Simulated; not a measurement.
All-electron atom: the uranium ion U+ in [Rn] 5f3 7s2. Calculated with a radial shooting solver on a logarithmic mesh with Libxc functionals: scalar-relativistic Kohn-Sham, exchange-only B88, spin-polarised, spherical densities, point nucleus; open shells are filled with parallel spins first (spin-orbit coupling, left out, can overturn this in heavy ions).

Local quantities along the radius. ELF = 1/(1 + alpha^2) is the electron localisation function; alpha = (tau - tau_W)/tau_unif compares the Pauli kinetic energy density with that of the uniform gas (summed over spins). tau is taken from the large components.

```
   r/bohr * ELF (the largest magnitude, 1, reaches the edge; | marks zero)
0.0006411 |                                                      *
0.0008829 |                                                      *
 0.001206 |                                                      *
 0.001661 |                                                      *
 0.002288 |                                                      *
 0.003125 |                                                      *
 0.004304 |                                                      *
 0.005927 |                                                     *
 0.008097 |                                                   *
  0.01115 |                                         *
  0.01536 |                       *
  0.02098 |                  *
  0.02889 |                              *
  0.03978 |                                        *
  0.05435 |                                *
  0.07485 |                  *
   0.1031 |                                *
   0.1408 |                                    *
   0.1939 |                *
   0.2671 |                                *
   0.3648 |                                    *
   0.5024 |                *
   0.6919 |                                *
   0.9529 |                           *
    1.302 |                      *
    1.793 |                              *
    2.469 |               *
    3.373 |             *
    4.645 |                                         *
    6.396 |                                                  *
    8.738 |                                           *
```

On this mesh the ELF has minima near r = 0.021, 0.075, 0.19, 0.50, 1.1, 2.9 bohr, which separate the shells, and maxima near 0.040 (0.74), 0.12 (0.70), 0.31 (0.71), 0.81 (0.64), 1.8 (0.57), 6.4 (0.92).

Self-consistent cycle (total energy in hartree, residual of the potential): 1: -27968.88944, 1e+01; 2: -27975.10216, 7e+00; 3: -27975.51115, 1e+00; 4: -27975.17788, 1e-01; 5: -27975.19309, 2e-01; 6: -27975.19628, 5e-02; 7: -27975.19768, 3e-03; 8: -27975.19771, 6e-04; 9: -27975.19771, 5e-05; 10: -27975.19771, 9e-06; 11: -27975.19771, 7e-06; 12: -27975.19771, 6e-07; 13: -27975.19771, 3e-08; 14: -27975.19771, 9e-09.

The run behind this needed 0.38 s of wall time on one thread of Arm Neoverse V2. The host was shared with other jobs.
